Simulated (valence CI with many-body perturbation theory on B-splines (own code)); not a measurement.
# Rg¹⁰⁶⁺: calculated level list

Method: relativistic CI+MBPT: three valence electrons over a frozen Dirac-Fock core [He], a basis of 11 s, 11 p, 10 d, 8 f, 5 g, 2 h functions for each j, with the one-electron correlation potential Σ1 (screened to all orders), the two-electron term Σ2, the three-electron term Σ3, Breit, model QED; selected single and double excitations, second order for the rest, scaled by the run's own slope (own B-spline code, finite nucleus).

No measured spectrum was set against this ion. As an estimate, large intervals hold to a few tenths of a per cent, small ones and those within an open d or f shell to about a per cent. The start configuration was taken from a lighter ion of the sequence.

Levels 91 to 135 of 207, with energies above the lowest level, (2s^2 2p1/2) J=1/2. "Leading %" is the weight of the configuration and term that name the level; weights of strongly mixed levels are sums over their largest components and can fall short. In the jj column 3d3/2^4 stands for four electrons in 3d with j = 3/2.

```
No.  Configuration  Term    J  E (eV)  Leading %      g   Second component                 Leading jj
 91       2s.2p.4f    4F  7/2   42421         26  1.134   25 % 2s.2p.4f 4D     2s 2p1/2 4f7/2 (100 %)
 92       2s.2p.4f    2G  9/2   42458         44  1.141   31 % 2s.2p.4f 4G     2s 2p1/2 4f7/2 (100 %)
 93       2s.2p.4f    2F  7/2   42460         31  1.119   29 % 2s.2p.4f 4D     2s 2p1/2 4f7/2 (100 %)
 94       2s.2p.4f    2D  5/2   42462         42  1.102   26 % 2s.2p.4f 2F     2s 2p1/2 4f7/2 (100 %)
 95         2p2.4p   2P°  3/2   42524         37  1.312    18 % 2p2.4p 4D°       2p1/2^2 4p3/2 (98 %)
 96         2p2.4d    2D  3/2   42548         44  0.778     31 % 2p2.4d 4F       2p1/2^2 4d3/2 (98 %)
 97         2p2.4d    2D  5/2   42836         38  1.181     17 % 2p2.4d 4D       2p1/2^2 4d5/2 (98 %)
 98         2p2.4f   2F°  5/2   42843         43  0.837    28 % 2p2.4f 4G°       2p1/2^2 4f5/2 (98 %)
 99         2p2.4f   2F°  7/2   42973         39  1.124    16 % 2p2.4f 2G°       2p1/2^2 4f7/2 (98 %)
100         2s2.5s    2S  1/2   44727         98  1.983                                2s^2 5s (98 %)
101         2s2.5p   2P°  1/2   44754         98  0.647                             2s^2 5p1/2 (98 %)
102       2s.2p.3p    4D  7/2   44775        100  1.356                        2s 2p3/2 3p3/2 (100 %)
103       2s.2p.3p    2P  3/2   44798         55  1.421   32 % 2s.2p.3p 4S     2s 2p3/2 3p3/2 (100 %)
104       2s.2p.3p    4P  5/2   44831         54  1.348   42 % 2s.2p.3p 2D     2s 2p3/2 3p3/2 (100 %)
105       2s.2p.3p    2S  1/2   44843         47  1.264   39 % 2s.2p.3p 2P     2s 2p3/2 3p3/2 (100 %)
106       2s.2p.3d   4D°  5/2   44893         43  1.167  23 % 2s.2p.3d 2D°     2s 2p3/2 3d3/2 (100 %)
107       2s.2p.3d   2F°  7/2   44901         50  1.133  42 % 2s.2p.3d 4F°     2s 2p3/2 3d3/2 (100 %)
108       2s.2p.3d   4D°  3/2   44907         43  1.259  39 % 2s.2p.3d 4P°     2s 2p3/2 3d3/2 (100 %)
109       2s.2p.3d   4P°  1/2   44923         80  2.009  17 % 2s.2p.3d 4D°     2s 2p3/2 3d3/2 (100 %)
110       2s.2p.3p    2D  5/2   44958         70  1.226   18 % 2s.2p.3p 4D     2s 2p3/2 3p3/2 (100 %)
111       2s.2p.3p    2P  3/2   44993         56  1.199   29 % 2s.2p.3p 2D     2s 2p3/2 3p3/2 (100 %)
112       2s.2p.3p    2S  1/2   45001         58  1.682   20 % 2s.2p.3p 2P      2s 2p3/2 3p3/2 (99 %)
113       2s.2p.5s   4P°  1/2   45018         75  2.144  25 % 2s.2p.5s 2P°        2s 2p1/2 5s (100 %)
114       2s.2p.5p    4D  1/2   45040         65  0.425   22 % 2s.2p.5p 2P     2s 2p1/2 5p1/2 (100 %)
115       2s.2p.5s   4P°  3/2   45055         55  1.452  43 % 2s.2p.5s 2P°         2s 2p1/2 5s (98 %)
116       2s.2p.5s   2P°  1/2   45062         85  0.776  14 % 2s.2p.5s 4P°         2s 2p1/2 5s (99 %)
117       2s.2p.3d   2D°  3/2   45063         60  0.874  13 % 2s.2p.3d 4F°      2s 2p3/2 3d3/2 (98 %)
118       2s.2p.3d   2F°  5/2   45065         67  0.892  17 % 2s.2p.3d 4F°     2s 2p3/2 3d3/2 (100 %)
119       2s.2p.5p    4D  3/2   45077         38  1.016   36 % 2s.2p.5p 2D     2s 2p1/2 5p1/2 (100 %)
120       2s.2p.3d   2P°  1/2   45086         72  0.593  23 % 2s.2p.3d 4D°      2s 2p3/2 3d3/2 (99 %)
121       2s.2p.5p    4P  1/2   45089         39  1.607   29 % 2s.2p.5p 2S     2s 2p1/2 5p1/2 (100 %)
122         2p2.3p   4D°  5/2   45248         50  1.377    37 % 2p2.3p 4P°  2p1/2 2p3/2 3p3/2 (100 %)
123         2p2.3p   2F°  7/2   45252         66  1.166    34 % 2p2.3p 4D°  2p1/2 2p3/2 3p3/2 (100 %)
124         2p2.3p   2P°  1/2   45252         38  1.529    29 % 2p2.3p 4P°  2p1/2 2p3/2 3p3/2 (100 %)
125         2p2.3p   2D°  3/2   45254         51  1.031    22 % 2p2.3p 2P°   2p1/2 2p3/2 3p3/2 (99 %)
126         2p2.3p   4S°  3/2   45306         36  1.413    18 % 2p2.3p 2D°  2p1/2 2p3/2 3p3/2 (100 %)
127         2p2.3p   2D°  5/2   45308         68  1.122    14 % 2p2.3p 2F°  2p1/2 2p3/2 3p3/2 (100 %)
128         2p2.3d    4F  5/2   45340         46  0.903     43 % 2p2.3d 2F  2p1/2 2p3/2 3d3/2 (100 %)
129         2p2.3d    4F  3/2   45347         43  0.909     26 % 2p2.3d 2P  2p1/2 2p3/2 3d3/2 (100 %)
130         2p2.3d    2G  7/2   45352         59  0.940     24 % 2p2.3d 2F  2p1/2 2p3/2 3d3/2 (100 %)
131         2p2.3p   2P°  1/2   45360         87  0.523     9 % 2p2.3p 4D°   2p1/2 2p3/2 3p3/2 (99 %)
132         2p2.3d    4D  1/2   45364         73  0.372     17 % 2p2.3d 2P  2p1/2 2p3/2 3d3/2 (100 %)
133         2p2.3d    2D  5/2   45374         39  1.079     25 % 2p2.3d 2F  2p1/2 2p3/2 3d3/2 (100 %)
134         2p2.3d    2D  3/2   45380         48  1.034     20 % 2p2.3d 2P  2p1/2 2p3/2 3d3/2 (100 %)
135         2p2.3d    2P  1/2   45402         40  1.329     27 % 2p2.3d 2S  2p1/2 2p3/2 3d3/2 (100 %)
```

The run behind this took 86 s on one thread of Arm Neoverse V2. The host was shared, so the time is rough.
